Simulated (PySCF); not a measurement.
# TDDFT excited states: C7H8

Compound: methyl divinyl acetylene, C7H8.
InChI=1S/C7H8/c1-4-5-6-7(2)3/h4H,1-2H2,3H3

Computed, not measured: TDDFT PBE0/def2-SVPD, vertical, gas phase, core orbitals frozen in the response in PySCF 2.14.0, density-fitted response routines. Isolated species at its PBE0-D3(BJ)/def2-SVP geometry, gas phase.

```csv
state,E (eV),E (hartree),f,"main configurations (H = HOMO, L = LUMO)"
S1,4.61,0.1695,0.430,"H→L (79%), H-1→L (14%)"
S2,4.65,0.1710,0.084,"H-1→L (82%), H→L (14%)"
S3,5.72,0.2101,0.0030,"H→L+1 (55%), H→L+3 (16%), H→L+2 (11%)"
S4,5.98,0.2198,0.0019,"H→L+2 (37%), H-2→L (36%), H→L+3 (15%)"
S5,6.22,0.2285,0.0014,"H→L+3 (46%), H→L+2 (43%)"
S6,6.72,0.2471,0.161,"H-1→L+1 (39%), H-2→L (22%), H→L+1 (18%)"
```

The lowest singlet comes at 269 nm (445 kJ/mol) in the ultraviolet; it is strong; its leading configuration is HOMO→LUMO (79%). The lowest level is also the most intense of those listed (f = 0.430). Löwdin shares by element: HOMO carbon 70% or more (atoms not listed hold the other 30%); LUMO carbon 64% or more (atoms not listed hold the other 36%). Orbital energies (eV): HOMO-3 -9.80, HOMO-2 -8.35, HOMO-1 -7.70, HOMO -6.46, LUMO -1.44, LUMO+1 0.45, LUMO+2 0.72. The listed states span 2.11 eV, and the widest gap between neighbours is 1.06 eV (S2 to S3). The oscillator strengths of these states sum to 0.681; summed over the whole spectrum of an exact calculation they would give the number of electrons, 50 (Thomas–Reiche–Kuhn). Singlets were solved by full linear response.

The TDDFT PBE0/def2-SVPD run behind this (15 atoms in its input) took 83 s (wall time) on one thread (processor not recorded).
